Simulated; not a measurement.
All-electron atom: the thorium ion Th35+ in [Kr] 4d10 4f9. All-electron calculation, scalar-relativistic Kohn-Sham, SCAN, spin-polarised, spherical densities, finite nucleus; open shells are filled with parallel spins first (spin-orbit coupling, left out, can overturn this in heavy ions); meta-GGA in the generalised Kohn-Sham scheme; Fermi nuclear charge, rms radius 5.7848 fm. Program: a radial shooting solver on a logarithmic mesh with Libxc functionals.

Normalised radial functions P(r) = r R(r), r in bohr:

| r | 4f down |
|---|---|
| 0.00156 | 0.0000 |
| 0.001773 | 0.0000 |
| 0.002015 | 0.0000 |
| 0.00229 | 0.0000 |
| 0.002603 | 0.0000 |
| 0.002958 | 0.0000 |
| 0.003362 | 0.0000 |
| 0.003821 | 0.0000 |
| 0.004343 | 0.0000 |
| 0.004936 | 0.0000 |
| 0.00561 | 0.0000 |
| 0.006428 | 0.0001 |
| 0.007306 | 0.0001 |
| 0.008303 | 0.0002 |
| 0.009437 | 0.0003 |
| 0.01073 | 0.0005 |
| 0.01219 | 0.0008 |
| 0.01385 | 0.0012 |
| 0.01575 | 0.0019 |
| 0.0179 | 0.0030 |
| 0.02034 | 0.0047 |
| 0.02312 | 0.0072 |
| 0.02628 | 0.0112 |
| 0.02986 | 0.0171 |
| 0.03421 | 0.0267 |
| 0.03889 | 0.0401 |
| 0.0442 | 0.0595 |
| 0.05023 | 0.0874 |
| 0.05709 | 0.1267 |
| 0.06489 | 0.1809 |
| 0.07375 | 0.2538 |
| 0.08382 | 0.3494 |
| 0.09526 | 0.4713 |
| 0.1083 | 0.6213 |
| 0.1231 | 0.7979 |
| 0.1399 | 0.9969 |
| 0.159 | 1.2085 |
| 0.1821 | 1.4322 |
| 0.207 | 1.6178 |
| 0.2352 | 1.7575 |
| 0.2674 | 1.8296 |
| 0.3039 | 1.8179 |
| 0.3454 | 1.7166 |
| 0.3925 | 1.5320 |
| 0.4461 | 1.2844 |
| 0.5071 | 1.0042 |
| 0.5763 | 0.7247 |
| 0.655 | 0.4772 |
| 0.7444 | 0.2829 |
| 0.8529 | 0.1422 |
| 0.9694 | 0.0645 |
| 1.102 | 0.0249 |
| 1.252 | 0.0080 |
| 1.423 | 0.0021 |
| 1.617 | 0.0004 |
| 1.838 | 0.0001 |

4f down: eigenvalue -1434.6 eV, 0 radial nodes, <r> = 0.334 bohr, 90 % of the charge inside 0.506 bohr.

Empty levels of this run are not shown, since the potential may be unsettled where no density lies.

Time and hardware: the run behind this needed 0.18 s (wall time) on one thread (processor not recorded).
